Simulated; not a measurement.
Reaction (substitution at a C–Al bond): `[CH3][AlH][CH2]F` + `CN[SiH3]` → `CN([SiH3])CF` + `[CH3][AlH2]`

Calculated with an electronic-structure code (gas phase, PBE0-D4/def2-TZVP geometries, no zero-point term in ΔE). CCSD(T)/CBS adds triple-zeta CCSD(T) − MP2 to the extrapolated MP2 energy (def2 sets, frozen cores). This one scheme is used for every species. Functionals use def2-TZVPP. B3LYP here is the variant with VWN-RPA as its local correlation; programs differ in this. Each species was taken in one conformer, which may not be the lowest.

| species | B3LYP-D4 energy (Eh) |
| --- | --- |
| `[CH3][AlH][CH2]F` | -422.19928 |
| `CN[SiH3]` | -386.65594 |
| `CN([SiH3])CF` | -525.27070 |
| `[CH3][AlH2]` | -283.58502 |

(1) Work out ΔE.

Largest T1 diagnostic among the species: 0.011.

Answers

(1) ΔE = (-525.27070) + (-283.58502) − (-422.19928) − (-386.65594) = -0.00050 Eh = -0.3 kcal/mol. CCSD(T)/CBS gives -0.2 kcal/mol.

The D4 term adds −1.5 kcal/mol with B3LYP and −0.8 kcal/mol with PBE0; it sums over pairs of atoms, weighted by their polarisabilities, and B3LYP, whose exchange is more repulsive, gets the larger term. In def2-TZVPP, CCSD(T) changes the Hartree–Fock value by −0.7 kcal/mol (the triples alone add −0.4 kcal/mol) and MP2 changes it by −0.9 kcal/mol.

Wall-clock times of runs on species here (7 to 13 atoms): PBE0-D4/def2-TZVPP single point (4 runs), 1.2 to 5.5 s each on 2 to 4 threads; PBE0-D4/def2-TZVP vibrational analysis (3 runs), 36 s to 2.8 min each on 2 threads. They ran on Arm Neoverse V1 or Arm Neoverse V2 (where recorded). Some hosts were shared, so the times are rough. The program was a development build.
